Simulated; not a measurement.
Consider the formal hydrolysis of a Zn–S bond: `C[S][Zn][SH]` + H₂O → `[OH][Zn][SH]` + CH₃SH.

Gas-phase electronic energies from the program, PBE0-D4/def2-TZVP geometries. CCSD(T)/CBS adds triple-zeta CCSD(T) − MP2 to the extrapolated MP2 energy (def2 sets, frozen cores). This one scheme is used for every species. DFT in def2-TZVPP. Scalar relativity is left out up to krypton. Each species was taken in one conformer, which may not be the lowest.

CCSD(T)/CBS gives +0.50 eV.

(1) Another level gave +0.47 eV. Which?
A. CCSD/def2-TZVPP
B. r2SCAN/def2-TZVPP
C. PBE0-D4/def2-TZVPP
D. CAM-B3LYP/def2-TZVPP

Largest T1 diagnostic among the species: 0.016.

Results:

(1) B. r2SCAN 0.47, CAM-B3LYP 0.38, PBE0-D4 0.55, CCSD/def2-TZVPP 0.43 eV.

At CCSD(T), def2-SVP lies −0.06 eV from the extrapolated value and def2-TZVPP −0.06 eV. The D4 term adds +0.06 eV with B3LYP and +0.03 eV with PBE0; it sums over pairs of atoms, weighted by their polarisabilities, and B3LYP, whose exchange is more repulsive, gets the larger term.

B3LYP here is the variant with VWN-RPA as its local correlation; programs differ in this.

Wall-clock times of runs on species here (3 to 8 atoms): CCSD(T)/def2-SVP single point (2 runs), 0.15 to 0.2 s each; PBE0-D4/def2-TZVP vibrational analysis (4 runs), 0.8 to 87 s each. They ran on 2 to 4 threads of AMD EPYC 7R13 or Intel Xeon 6975P-C (where recorded). Some hosts were shared with other jobs. The program was a development build.
